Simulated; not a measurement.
Program: an electronic-structure code.

input.yaml

```yaml
crystal:
  periodic: [false, false, false]
  atoms:
    - { symbol: C, position_ang: [-1.970137, -0.437125, -0.431697] }
    - { symbol: Al, position_ang: [-0.070042, -0.205471, 0.027162] }
    - { symbol: C, position_ang: [1.029498, -1.700472, 0.690089] }
    - { symbol: Si, position_ang: [0.960667, 2.030587, -0.229016] }
    - { symbol: F, position_ang: [-0.165093, 3.092996, -0.820142] }
    - { symbol: H, position_ang: [-2.60816, 0.234164, 0.183983] }
    - { symbol: H, position_ang: [-2.161026, -0.1481, -1.488305] }
    - { symbol: H, position_ang: [-2.332206, -1.475904, -0.29032] }
    - { symbol: H, position_ang: [2.08519, -1.434357, 0.899312] }
    - { symbol: H, position_ang: [0.594294, -2.115056, 1.626276] }
    - { symbol: H, position_ang: [1.030519, -2.53732, -0.04279] }
    - { symbol: H, position_ang: [2.140685, 2.052113, -1.178636] }
    - { symbol: H, position_ang: [1.48611, 2.609145, 1.068783] }
magnetization:
  spin_polarized: true
  initial_magnetization: 1
basis:
  gaussian: { orbitals: def2-SVP }
hamiltonian:
  xc: pbe
  dispersion: d4
neb:
  order_check: false
  images: 7
  f_tol: 0.05
  max_iterations: 3
  final_atoms:
    - { symbol: C, position_ang: [-1.95254711, -0.40920248, -0.42311603] }
    - { symbol: Al, position_ang: [-0.05377066, -0.19534603, 0.05009333] }
    - { symbol: C, position_ang: [1.01389454, -1.71759911, 0.70361055] }
    - { symbol: Si, position_ang: [0.96596865, 2.04313807, -0.23556208] }
    - { symbol: F, position_ang: [-0.21406372, 3.07305417, -0.78274284] }
    - { symbol: H, position_ang: [-2.51134949, -0.99256571, 0.33953449] }
    - { symbol: H, position_ang: [-2.04238761, -0.9758187, -1.37704388] }
    - { symbol: H, position_ang: [-2.46677963, 0.56210048, -0.56974893] }
    - { symbol: H, position_ang: [2.06529197, -1.46510215, 0.94843653] }
    - { symbol: H, position_ang: [0.55178863, -2.15917264, 1.61386802] }
    - { symbol: H, position_ang: [1.03258852, -2.53113511, -0.05513238] }
    - { symbol: H, position_ang: [2.10316817, 2.09136687, -1.23489944] }
    - { symbol: H, position_ang: [1.52849674, 2.64148235, 1.03740166] }
  initial_path:
    images:
      - { positions_ang: [[-1.970137, -0.437125, -0.431697], [-0.070042, -0.205471, 0.027162], [1.029498, -1.700472, 0.690089], [0.960667, 2.030587, -0.229016], [-0.165093, 3.092996, -0.820142], [-2.60816, 0.234164, 0.183983], [-2.161026, -0.1481, -1.488305], [-2.332206, -1.475904, -0.29032], [2.08519, -1.434357, 0.899312], [0.594294, -2.115056, 1.626276], [1.030519, -2.53732, -0.04279], [2.140685, 2.052113, -1.178636], [1.48611, 2.609145, 1.068783]] }
      - { positions_ang: [[-1.95471472, -0.49072622, -0.50255101], [-0.07733604, -0.22422592, -0.00805053], [1.01623303, -1.72106353, 0.65742017], [0.93944075, 2.0017414, -0.22038143], [-0.21135827, 3.05773266, -0.82448865], [-2.62153291, 0.17882635, 0.10748185], [-2.12647038, -0.19036564, -1.5638882], [-2.13754711, -1.10110681, 0.01663088], [2.06584341, -1.42269181, 0.90242901], [0.57294408, -2.14438885, 1.59021505], [1.05004103, -2.54084921, -0.08139759], [2.10749605, 2.01758932, -1.14519108], [1.39726008, 2.54472826, 1.08647053]] }
      - { positions_ang: [[-1.93929245, -0.54432745, -0.57340501], [-0.08463007, -0.24298084, -0.04326306], [1.00296806, -1.74165506, 0.62475133], [0.91821451, 1.9728958, -0.21174687], [-0.25762355, 3.02246933, -0.8288353], [-2.63490581, 0.1234887, 0.03098069], [-2.09191477, -0.23263127, -1.6394714], [-1.94288821, -0.72630962, 0.32358176], [2.04649681, -1.41102662, 0.90554603], [0.55159416, -2.17372171, 1.5541541], [1.06956307, -2.54437842, -0.12000518], [2.07430709, 1.98306564, -1.11174615], [1.30841016, 2.48031152, 1.10415805]] }
      - { positions_ang: [[-1.92387017, -0.59792867, -0.64425902], [-0.09192411, -0.26173576, -0.0784756], [0.98970309, -1.76224659, 0.5920825], [0.89698826, 1.9440502, -0.2031123], [-0.30388882, 2.98720599, -0.83318195], [-2.64827872, 0.06815104, -0.04552046], [-2.05735915, -0.27489691, -1.7150546], [-1.74822932, -0.35151242, 0.63053264], [2.02715022, -1.39936143, 0.90866304], [0.53024424, -2.20305456, 1.51809316], [1.0890851, -2.54790763, -0.15861277], [2.04111814, 1.94854196, -1.07830123], [1.21956025, 2.41589478, 1.12184558]] }
      - { positions_ang: [[-1.90844789, -0.6515299, -0.71511302], [-0.09921815, -0.28049069, -0.11368813], [0.97643812, -1.78283812, 0.55941367], [0.87576202, 1.91520459, -0.19447773], [-0.3501541, 2.95194265, -0.8375286], [-2.66165162, 0.01281339, -0.12202161], [-2.02280354, -0.31716254, -1.7906378], [-1.55357043, 0.02328477, 0.93748352], [2.00780362, -1.38769624, 0.91178005], [0.50889432, -2.23238742, 1.48203221], [1.10860714, -2.55143684, -0.19722036], [2.00792918, 1.91401828, -1.0448563], [1.13071033, 2.35147805, 1.13953311]] }
      - { positions_ang: [[-1.9194727, -0.59094804, -0.64211377], [-0.08785628, -0.25920452, -0.07274276], [0.98580222, -1.76652837, 0.59546289], [0.89831368, 1.94718796, -0.20474882], [-0.3161315, 2.98222053, -0.82383216], [-2.62407609, -0.23853138, -0.00663259], [-2.02769956, -0.48182658, -1.68723932], [-1.78187273, 0.1579887, 0.56067541], [2.02217571, -1.40704772, 0.92094417], [0.5196179, -2.21408372, 1.51499116], [1.08960248, -2.54636141, -0.16169837], [2.03173893, 1.95835543, -1.09236709], [1.23015693, 2.42397912, 1.11400025]] }
      - { positions_ang: [[-1.9304975, -0.53036619, -0.56911453], [-0.0764944, -0.23791836, -0.0317974], [0.99516633, -1.75021861, 0.63151211], [0.92086533, 1.97917133, -0.21501991], [-0.28210891, 3.01249841, -0.81013572], [-2.58650056, -0.48987616, 0.10875644], [-2.03259558, -0.64649062, -1.58384084], [-2.01017503, 0.29269262, 0.1838673], [2.03654779, -1.4263992, 0.93010829], [0.53034147, -2.19578003, 1.54795012], [1.07059783, -2.54128598, -0.12617637], [2.05554868, 2.00269257, -1.13987787], [1.32960354, 2.4964802, 1.08846739]] }
      - { positions_ang: [[-1.94152231, -0.46978433, -0.49611528], [-0.06513253, -0.2166322, 0.00914797], [1.00453043, -1.73390886, 0.66756133], [0.94341699, 2.0111547, -0.22529099], [-0.24808631, 3.04277629, -0.79643928], [-2.54892502, -0.74122093, 0.22414546], [-2.03749159, -0.81115466, -1.48044236], [-2.23847733, 0.42739655, -0.19294082], [2.05091988, -1.44575067, 0.93927241], [0.54106505, -2.17747633, 1.58090907], [1.05159317, -2.53621055, -0.09065438], [2.07935842, 2.04702972, -1.18738865], [1.42905014, 2.56898128, 1.06293453]] }
      - { positions_ang: [[-1.95254711, -0.40920248, -0.42311603], [-0.05377066, -0.19534603, 0.05009333], [1.01389454, -1.71759911, 0.70361055], [0.96596865, 2.04313807, -0.23556208], [-0.21406372, 3.07305417, -0.78274284], [-2.51134949, -0.99256571, 0.33953449], [-2.04238761, -0.9758187, -1.37704388], [-2.46677963, 0.56210048, -0.56974893], [2.06529197, -1.46510215, 0.94843653], [0.55178863, -2.15917264, 1.61386802], [1.03258852, -2.53113511, -0.05513238], [2.10316817, 2.09136687, -1.23489944], [1.52849674, 2.64148235, 1.03740166]] }
```

Run as:

```bash
$ dft run input.yaml --threads 2 --pin off --max-ram 3072MiB --backend cpu --events-out ev --progress --plain --runs-dir out
```

Question: Does this input run?

Answer: The program refused the input.

```
Error: a molecule whose nuclei and cores have a total charge of 56 cannot have a net charge of 0 together with 1 unpaired electrons
```

Timing: the PBE-D4/def2-SVP path search behind this (13 atoms in its input) lasted 0.03 s of wall time on 2 threads of Intel Xeon 6975P-C (Granite Rapids), with a peak memory of 0.051 GiB. The host was shared, and the program was a development build.
